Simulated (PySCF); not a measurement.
## Finite-field polarisability of O²⁺ (oxygen, charge +2)

[He] 2s2 2p2, high-spin 3P determinant. Computed with PySCF 2.14 in dyall-av3z (15s9p3d2f, 71 functions), with no relativity, point nucleus. Frozen: 1s2. Energy changes in a uniform field (μhartree):

| axis | F (au) | HF | MP2 | CCSD | CCSD(T) |
| --- | --- | --- | --- | --- | --- |
| x | 0.01 | -96.065 | -87.714 | -87.489 | -87.493 |
| x | 0.02 | -384.237 | -350.898 | -349.968 | -349.985 |
| y | 0.011 | -105.527 | -100.207 | -98.698 | -98.662 |
| y | 0.022 | -422.088 | -400.833 | -394.798 | -394.653 |

By symmetry the remaining axis equals y.

Derive α along x at CCSD(T) from the two fields.

With ΔE = −αF²/2 − γF⁴/24, α = −(16 ΔE(F) − ΔE(2F))/(6F²) = 1.750 bohr³.

And the mean polarisability at each level?

The components xx, yy, zz at CCSD(T) are 1.750, 1.631, 1.631, the third axis being equal by symmetry to one of the two computed. Means: HF 1.803, MP2 1.689, CCSD 1.671, CCSD(T) 1.670 bohr³.
